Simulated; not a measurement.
All-electron atom: the thorium ion Th2+ in [Rn] 5f1 6d1. All-electron calculation, scalar-relativistic Kohn-Sham, MS2 meta-GGA, spin-unpolarised, spherical densities, finite nucleus; meta-GGA in the generalised Kohn-Sham scheme; Fermi nuclear charge, rms radius 5.7848 fm. Program: a radial shooting solver on a logarithmic mesh with Libxc functionals.

Normalised radial functions P(r) = r R(r), r in bohr:

| r | 5d | 6p |
|---|---|---|
| 0.002247 | 0.0002 | 0.0069 |
| 0.003046 | 0.0004 | 0.0111 |
| 0.004161 | 0.0010 | 0.0180 |
| 0.005684 | 0.0022 | 0.0288 |
| 0.007703 | 0.0048 | 0.0445 |
| 0.01052 | 0.0107 | 0.0674 |
| 0.01426 | 0.0228 | 0.0962 |
| 0.01949 | 0.0477 | 0.1284 |
| 0.02662 | 0.0946 | 0.1518 |
| 0.03608 | 0.1721 | 0.1451 |
| 0.04929 | 0.2866 | 0.0826 |
| 0.0668 | 0.4073 | -0.0393 |
| 0.09126 | 0.4594 | -0.1754 |
| 0.1247 | 0.3135 | -0.2007 |
| 0.169 | -0.0747 | -0.0273 |
| 0.2308 | -0.5356 | 0.2381 |
| 0.3128 | -0.6284 | 0.2673 |
| 0.4274 | -0.0948 | -0.0813 |
| 0.5839 | 0.7454 | -0.4362 |
| 0.7913 | 1.1981 | -0.2860 |
| 1.081 | 1.0031 | 0.3248 |
| 1.465 | 0.5226 | 0.8034 |
| 2.002 | 0.1647 | 0.7983 |
| 2.734 | 0.0289 | 0.4564 |
| 3.706 | 0.0025 | 0.1587 |
| 5.063 | 0.0001 | 0.0289 |
| 6.861 | 0.0000 | 0.0025 |
| 9.374 | 0.0000 | 0.0001 |

5d: eigenvalue -99.886 eV, 2 radial nodes at r = 0.161, 0.443 bohr, <r> = 0.932 bohr, 90 % of the charge inside 1.36 bohr. 6p: eigenvalue -34.143 eV, 4 radial nodes at r = 0.0613, 0.174, 0.404, 0.928 bohr, <r> = 1.90 bohr, 90 % of the charge inside 2.72 bohr.

The run behind this needed 0.21 s (wall time) on one thread (processor not recorded).
